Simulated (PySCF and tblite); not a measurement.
Values are calculated unless marked as measured or tabulated.
2-fluorophenol, C6H5FO, numbered as in [OH:1][c:2]1[cH:3][cH:4][cH:5][cH:6][c:7]1[F:8]. Conformers came from 90 starts (ETKDG and KDG, MMFF94s, GFN2-xTB); geometries are PBE0-D3(BJ)/def2-SVP. Free energies are PBE0-D3(BJ)/def2-TZVP (IEF-PCM, chloroform) single points with GFN2-xTB rigid-rotor and vibrational terms (modes under about 100 cm⁻¹ blended into free rotors). Symmetry numbers and mirror images are counted. Conformers within 3 kcal/mol (GFN2-xTB free energy) were kept, 8 at most. GIAO shieldings: PBE0/pcSseg-1 (IEF-PCM, chloroform). Shifts are against TMS (¹H), TMS (¹³C), CFCl3 (¹⁹F) at the same level. (PySCF 2.14, tblite 0.8.)

Torsions listed: H1–O1–C2–C3.

```json
{"conformer": "1", "shape": "180°", "point group": "Cs", "mirror pair": "no", "ΔE(DFT)": "0.00", "Δ(G−E) at 180 K": "0.00", "δ F8 (ppm)": "-156.1"}
{"conformer": "2", "shape": "0°", "point group": "Cs", "mirror pair": "no", "ΔE(DFT)": "1.11", "Δ(G−E) at 180 K": "-0.06", "δ F8 (ppm)": "-143.1"}
```

Energies in kcal/mol; the thermal term leaves out symmetry numbers and mirror images.

Problem. Work out the weights at 180 K and the ¹⁹F shift of F8 under fast exchange.

Solution. RT = 0.358 kcal/mol. Each conformer gets RT ln(σ/g), with σ the rotational symmetry number and g = 2 for a mirror pair: 1: σ = 1, g = 1, G = 0.00 + 0.00 + 0.00 = 0.00, 0.00 above the lowest, exp(−ΔG/RT) = 1.000; 2: σ = 1, g = 1, G = 1.11 − 0.06 + 0.00 = 1.05, 1.05 above the lowest, exp(−ΔG/RT) = 0.053. The sum is 1.053, so the weights are 94.9, 5.1 %. The averaged shift is -155.5 ppm. At 298.15 K it is -154.2 ppm. At 298.15 K the leading conformer alone gives -156.1 ppm and bare DFT energies give -154.4 ppm.

Unscaled ¹⁹F shifts at such levels can be off by tens of ppm; differences between conformers or isomers are more reliable.

Time and hardware: the calculation behind this (13 atoms in its input) took 3.4 min (wall time) on one thread of Arm Neoverse V1. The host was shared, so the time is rough.
